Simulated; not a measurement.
All-electron atom: Kr3+ in [Ar] 3d10 4s2 4p3.

Method: Dirac Kohn-Sham, RPBE, spin-unpolarised, spherical densities, point nucleus; open shells are shared between the two j in proportion to 2j + 1; computed with a radial shooting solver on a logarithmic mesh with Libxc functionals.

Energy parts (hartree):
| part | energy |
|---|---|
| total | -2787.91542 |
| kinetic | 2863.16637 |
| electron-nucleus | -6688.04016 |
| Hartree | 1132.57361 |
| exchange-correlation | -95.61525 |

Orbitals (lengths in bohr, moments of r in powers of bohr):
orbital  occ.  eigenvalue (hartree)   <1/r>      <r>
1s1/2       2             -521.6955   36.77  0.04148
2s1/2       2             -69.99238   8.230   0.1832
2p1/2       2             -63.38499   8.197   0.1573
2p3/2       4             -61.40667   7.912   0.1613
3s1/2       2             -11.18650   2.716   0.5297
3p1/2       2              -8.85310   2.601   0.5328
3p3/2       4              -8.56183   2.533   0.5432
3d3/2       4              -4.49920   2.288   0.5511
3d5/2       6              -4.45111   2.270   0.5549
4s1/2       2              -2.16905  0.9111    1.466
4p1/2       1              -1.61199  0.8011    1.647
4p3/2       2              -1.57940  0.7862    1.673

The highest occupied level is 4p3/2 at -42.978 eV. Summed over all electrons, <r^2> = 21.06 bohr^2, which gives a Langevin (diamagnetic) susceptibility term of -16.7 x 10^-6 cm^3/mol.

The run behind this took 0.1 s of wall time on one thread (processor not recorded).
